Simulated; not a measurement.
Reactions of C2H3BF2O2, SMILES `CC(=O)OB(F)F`.

Gas-phase electronic energies from the program, PBE0-D4/def2-TZVP geometries. CBS: MP2 limit from def2 TZ/QZ plus the TZ coupled-cluster correction, frozen cores. This one scheme is used for every species. Each species was taken in one conformer, which may not be the lowest.

Task: Order these by ΔE at CCSD(T)/CBS, lowest first. (Best estimate.)
A. `CC(=O)OB(F)F` + `CC=O` → `O=CCB(F)F` + `CC(=O)O`
B. `CC(=O)OB(F)F` + `OC(F)[SiH3]` → `OC(F)B(F)F` + `CC(=O)O[SiH3]`
C. `CC(=O)OB(F)F` + `F[SiH2]C1CO1` → `FB(F)C1CO1` + `CC(=O)O[SiH2]F`
D. `CC(=O)OB(F)F` + CH₃NH₂ → `CNB(F)F` + `CC(=O)O`
E. `CC(=O)OB(F)F` + `C=N` → `C=NB(F)F` + `CC(=O)O`
F. `CC(=O)OB(F)F` + CH₃OH → `COB(F)F` + `CC(=O)O`

Result: F (-10.8 kcal/mol), D (-8.0 kcal/mol), C (-5.7 kcal/mol), B (-0.6 kcal/mol), E (+6.2 kcal/mol), A (+19.4 kcal/mol).

Largest T1 diagnostic: 0.015, for `CC(=O)O`.

Wall-clock times of runs on species here: PBE0-D4/def2-TZVP vibrational analysis (13 runs), 11 s to 4.9 min each. They ran on 2 to 4 threads of various Arm Neoverse and Intel Xeon processors (where recorded). Some shared hosts; development build.
